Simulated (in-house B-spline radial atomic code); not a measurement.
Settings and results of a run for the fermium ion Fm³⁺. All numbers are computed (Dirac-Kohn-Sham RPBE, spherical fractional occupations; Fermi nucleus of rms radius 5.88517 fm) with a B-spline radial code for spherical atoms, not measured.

Command:
```bash
python run_scf.py task.json out
```
Settings (nuclear radius in fm, mass in u):
```
Z                100
configuration    [Rn] 5f11
hamiltonian      dirac
method           rpbe,pbe
spin_polarised   False
nucleus          fermi
rms_radius       5.88517
atomic_mass      257.09511
speed_of_light   137.035999084
```

Output (hartree, bohr):
```
 radial grid: 77 intervals, B-splines of order 8, outer radius 51.8919 bohr

 iter        energy (Eh)    residual
    1      -34860.626150    2.27e+00
    2      -34868.272671    7.28e-01
    3      -34879.862832    1.50e-01
    4      -34880.306803    4.02e-02
    5      -34880.347906    2.70e-02
    6      -34880.357569    3.30e-03
    7      -34880.357520    2.48e-03
    8      -34880.357757    3.90e-04
    9      -34880.357762    1.13e-05
   10      -34880.357762    2.06e-07

 total energy                    -34880.35776
 kinetic                           44892.1696
 electron-nucleus                 -91962.0772
 Hartree                           12750.3963
 exchange-correlation               -560.8465

 first-order corrections (not in the total)
   Gaunt                            57.2965
   retardation                      -5.9741
   frequency dependence             -1.4921
   self-energy                      49.3242
   Uehling                         -14.1223
   Wichmann-Kroll                    0.8195
   recoil                            0.0402

 orbital      occ     eigenvalue          <r>       <r^2>       <1/r>       r_max    small
 1s1/2      2.000     -5224.7022    0.0120074 0.000205181      143.43    0.006921  1.55e-01
 2s1/2      2.000     -1009.0366    0.0494796  0.00297703     37.0264     0.04254  3.72e-02
 2p1/2      2.000      -977.3658    0.0395038  0.00200451      37.097     0.02952  3.75e-02
 2p3/2      4.000      -762.5376    0.0508886  0.00315984     25.1185     0.03955  3.05e-02
 3s1/2      2.000      -262.0940     0.129406   0.0193414     13.3243      0.1207  1.29e-02
 3p1/2      2.000      -247.2657     0.120836   0.0171857     13.2559       0.111  1.29e-02
 3p3/2      4.000      -196.6950     0.141185   0.0232071     10.0731      0.1307  1.08e-02
 3d3/2      4.000      -173.3423     0.121122   0.0172229     9.97713     0.09984  1.07e-02
 3d5/2      6.000      -163.6248      0.12697   0.0187986     9.39623      0.1049  1.03e-02
 4s1/2      2.000       -70.6694     0.279163   0.0881643     5.71687      0.2676  4.85e-03
 4p1/2      2.000       -63.7417     0.275979    0.086887      5.6133      0.2627  4.75e-03
 4p3/2      4.000       -50.0142      0.31471    0.112526      4.5247      0.2998  3.96e-03
 4d3/2      4.000       -39.0722     0.308374    0.109536     4.35186      0.2864  3.74e-03
 4d5/2      6.000       -36.6346      0.31946    0.117319     4.14704      0.2967  3.55e-03
 5s1/2      2.000       -17.0576     0.567549    0.360357      2.5949      0.5444  1.68e-03
 5p1/2      2.000       -14.1898     0.584225    0.383553     2.48474      0.5552  1.58e-03
 5p3/2      4.000       -10.6366     0.665399    0.497131     2.06769      0.6291  1.28e-03
 4f5/2      6.000       -22.2171     0.302184    0.106131     3.90873      0.2476  3.21e-03
 4f7/2      8.000       -21.5401     0.307481     0.10973     3.83187       0.252  3.13e-03
 5d3/2      4.000        -6.4333     0.726927    0.600143     1.84957      0.6656  1.06e-03
 5d5/2      6.000        -5.9065     0.754545     0.64665     1.76726      0.6886  9.94e-04
 6s1/2      2.000        -3.2581      1.24186     1.72225     1.08715       1.139  4.14e-04
 6p1/2      2.000        -2.3897      1.37159     2.11235    0.971348       1.229  3.36e-04
 6p3/2      4.000        -1.8133      1.61891     2.94319    0.796223       1.436  2.39e-04
 5f5/2      4.714        -1.3097      1.04754     1.32566     1.26727      0.8126  5.48e-04
 5f7/2      6.286        -1.2331       1.0793     1.41191     1.23043      0.8295  5.21e-04
```

Cost of the run: 3 s on 1 thread of Arm Neoverse V1 (shared host).

For the Dirac Hamiltonian the kinetic term is c α·p + (β - 1)c².
